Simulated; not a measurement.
Reactions of H7NPSbSi, SMILES `[SiH3]P[NH][SbH2]`.

Program: an electronic-structure code. Geometries: PBE0-D4/def2-TZVP. ΔE: electronic, gas phase. CBS: MP2 limit from def2 TZ/QZ plus the TZ coupled-cluster correction, frozen cores. This one scheme is used for every species, atoms too. For atomizations the MP2-based limit and the directly extrapolated one differ by several kJ/mol either way, and by 10 to 25 for some Ge, Se and Sn compounds, so smaller differences from it don't rank the levels. Open shells (•) are unrestricted, without spin–orbit coupling. Spin–orbit coupling would lower the free atoms: a little for Si. Elements past krypton have def2 core potentials. Bonds to Sb are less sure, by a few kJ/mol each and by 10 to 20 or more in all where they break to atoms, as the def2 sets lack core-valence functions. One conformer a species, not always the lowest.

Task: Order these by ΔE at CCSD(T)/CBS, lowest first. (Estimate.)
A. `[SiH3]P[NH][SbH2]` + H₂ → `[SiH3]P` + `[NH2][SbH2]`
B. `[SiH3]P[NH][SbH2]` + `C=N` → `C=NP[SiH3]` + `[NH2][SbH2]`
C. `[SiH3]P[NH][SbH2]` + `O[SiH3]` → `O[SiH2]P[SiH3]` + `[NH2][SbH2]`
D. `[SiH3]P[NH][SbH2]` → 7 H• + N• + P• + Sb• + Si•

Result: C (-57.3 kJ/mol), A (-43.1 kJ/mol), B (+7.5 kJ/mol), D (+2987.5 kJ/mol).

Largest T1 diagnostic: 0.015, for `C=NP[SiH3]`.

Wall times of runs on species here (2 to 11 atoms): PBE0-D4/def2-TZVP relaxation (8 runs), 0.15 s to 2.6 min each; PBE0-D4/def2-TZVP vibrational analysis (7 runs), 0.15 s to 5.7 min each. They ran on 2 to 4 threads of various AMD EPYC and Intel Xeon processors (where recorded). Some hosts were shared, so the times are rough. The program was a development build.
